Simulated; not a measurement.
Reactions of `B[SiH2][CH2][AlH][CH3]`.

Isolated molecules relaxed with PBE0-D4/def2-TZVP; ΔE leaves out vibrations. CCSD(T)/CBS is the MP2 limit (def2-TZVPP, def2-QZVPP) plus CCSD(T) − MP2 in def2-TZVPP, frozen cores. This one scheme is used for every species, atoms too. Functionals use def2-TZVPP. Open shells (•) are unrestricted, without spin–orbit coupling. Spin–orbit coupling would lower the free atoms: a little for Al, B, C, Si. One conformer a species, not always the lowest.

```tsv
reaction	B2PLYP (kcal/mol)	CCSD(T)/CBS(def2) (kcal/mol)
`B[SiH2][CH2][AlH][CH3]` + NH₃ → `B[SiH2]CN` + `[CH3][AlH2]`	24.9	27.5
`B[SiH2][CH2][AlH][CH3]` + HCl → `B[SiH2]Cl` + `[CH3][AlH][CH3]`	-22.5	-19.8
`B[SiH2][CH2][AlH][CH3]` + H₂O → `B[SiH2]O` + `[CH3][AlH][CH3]`	-20.1	-16.0
`B[SiH2][CH2][AlH][CH3]` + H–F → `B[SiH2]CF` + `[CH3][AlH2]`	27.4	32.5
`B[SiH2][CH2][AlH][CH3]` → Al• + B• + 2 C• + 10 H• + Si•	1186.6	1199.8
`B[SiH2][CH2][AlH][CH3]` + `N[SiH3]` → `B[SiH2]N[SiH3]` + `[CH3][AlH][CH3]`	-12.1	-10.2
`B[SiH2][CH2][AlH][CH3]` + `CBN` → `CB[NH][AlH][CH3]` + `B[SiH2]C`	-18.2	-16.4
```

Largest T1 diagnostic: 0.018, for Al•.

Wall-clock times of runs on species here (2 to 15 atoms): PBE0-D4/def2-TZVPP single point (16 runs), 0.15 to 5.5 s each; PBE0-D4/def2-TZVP vibrational analysis (15 runs), 0.8 s to 3.7 min each. They ran on 2 to 4 threads of various AMD EPYC and Arm Neoverse processors (where recorded). Some hosts were shared, and the program was a development build.
